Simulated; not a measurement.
Reaction (redistribution): `[BH2][GaH][F]` + `F[CH]([SiH3])[ZnH]` → `B[CH]([SiH3])[ZnH]` + `[F][GaH][F]`

Computed with an electronic-structure code on PBE0-D4/def2-TZVP structures; ΔE is electronic, products minus reactants. CBS: MP2 limit from def2 TZ/QZ plus the TZ coupled-cluster correction, frozen cores. Functionals use def2-TZVPP. For Ga outer-core shells are correlated without core-valence functions, which leaves a few kJ/mol of doubt a bond. Scalar relativity is left out up to krypton.

Task: Is it downhill or uphill in electronic energy at CCSD(T)/CBS, and by how much? (An estimate is asked.)

Result: Computed: Downhill: ΔE = -294.1 kJ/mol.

Task: What do these levels give: PBE0-D4, ωB97X-V, PBE0, SCS-MP2/def2-TZVPP, SCS-MP2/def2-QZVPP, MP2/CBS(def2)? (Best estimate.)

Result: The calculation gave: PBE0-D4 -286.2, ωB97X-V -282.3, PBE0 -283.4, SCS-MP2/def2-TZVPP -309.0, SCS-MP2/def2-QZVPP -307.5, MP2/CBS(def2) -316.0 kJ/mol.

Largest T1 diagnostic among the species: 0.015.

In def2-TZVPP, CCSD(T) changes the Hartree–Fock value by −15.2 kJ/mol (the triples alone add −3.9 kJ/mol) and MP2 changes it by −37.1 kJ/mol. From PBE to PBE0 (25 % exact exchange), in def2-TZVPP and without D4, ΔE moves by −10.1 kJ/mol. The D4 term adds −5.2 kJ/mol with B3LYP and −2.8 kJ/mol with PBE0; it sums over pairs of atoms, weighted by their polarisabilities, and B3LYP, whose exchange is more repulsive, gets the larger term.

B3LYP here is the variant with VWN-RPA as its local correlation; programs differ in this.

Wall times of runs on species here (4 to 11 atoms): PBE0-D4/def2-TZVPP single point (4 runs), 0.65 to 3.4 s each on 2 to 4 threads; MP2/def2-QZVPP single point, 10 s on 2 threads; PBE0-D4/def2-TZVP relaxation (4 runs), 4.8 to 39 s each on 2 to 4 threads; PBE0-D4/def2-TZVP vibrational analysis (3 runs), 9 s to 2.2 min each on 2 to 4 threads. The processor was Arm Neoverse V2 (where recorded). Some hosts were shared, so the times are rough. The program was a development build.
